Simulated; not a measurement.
Which is lower?

Two isomers of C$_{2}$H$_{4}$MgO, singlet, relaxed at PBE0-D4/def2-TZVP (vibrations not checked).

A:

C1  (-0.006, 0.837, -0.284)
C2  (0.170, -0.493, 0.494)
Mg3  (-0.773, -1.122, -1.242)
O4  (-0.644, 0.686, -1.545)
H5  (0.988, 1.283, -0.434)
H6  (-0.597, 1.524, 0.339)
H7  (1.202, -0.805, 0.646)
H8  (-0.390, -0.561, 1.425)
(Å)

B:

```
8
angstrom
C -0.2525 1.2021 1.0095
C 0.6279 0.3348 0.5095
O 0.3847 -0.5856 -0.4062
Mg -0.3079 -1.6827 -1.6295
H 0.0609 1.9150 1.7599
H -1.2870 1.2169 0.6845
H 1.6611 0.3550 0.8658
H -0.8871 -2.7555 -2.7936
```

Computed with an electronic-structure code (basis: def2-TZVPP); correlated methods freeze the cores. The outer core shell of Li, Na, Mg and K is correlated. The def2 sets are not built for correlating such inner shells, so the correlated values are less sure here. B3LYP uses VWN-RPA correlation.

Which structure is lower at CCSD(T), and by how much? (Judge from chemistry; the value comes from the calculation.)

The calculation gives: B, by 19.52 kcal/mol (electronic energy, against the other). By their contacts, A is C₂H₄MgO ([CH2]1[CH2]2[O][Mg]12) and B is C₂H₄MgO ([CH2][CH][O][MgH]).

All methods give the same order:

| method | E(B) − E(A) (kcal/mol) |
| --- | --- |
| PBE-D4 | -15.58 |
| r2SCAN-D4 | -18.50 |
| PBE0-D4 | -18.08 |
| B3LYP-D4 | -22.38 |
| wB97M-V | -21.07 |
| HF | -35.11 |
| MP2 | -16.94 |
| CCSD | -21.61 |
| CCSD(T) | -19.52 |

T1 diagnostic: at most 0.016. The restricted Hartree–Fock reference is unstable towards an unrestricted one at one or more of these structures.

Labels in which every atom is bracketed show which atoms are joined, not bond orders.

Wall times with 8 atoms in the input: PBE-D4/def2-TZVPP (2 runs), 2.1 to 4.7 s each; B3LYP-D4/def2-TZVPP (2 runs), 3.1 to 7 s each; PBE0-D4/def2-TZVPP (2 runs), 3.1 to 7 s each; r2SCAN-D4/def2-TZVPP (2 runs), 4.6 to 9.5 s each; wB97M-V/def2-TZVPP (2 runs), 11 to 18 s each; CCSD(T)/def2-TZVPP (2 runs), 86 s to 3 min each. They ran on 2 threads of AMD EPYC 7571 or Arm Neoverse V1. The times give a sense of scale, and aren't a controlled comparison. The hosts were shared with other jobs. The program was a development build.
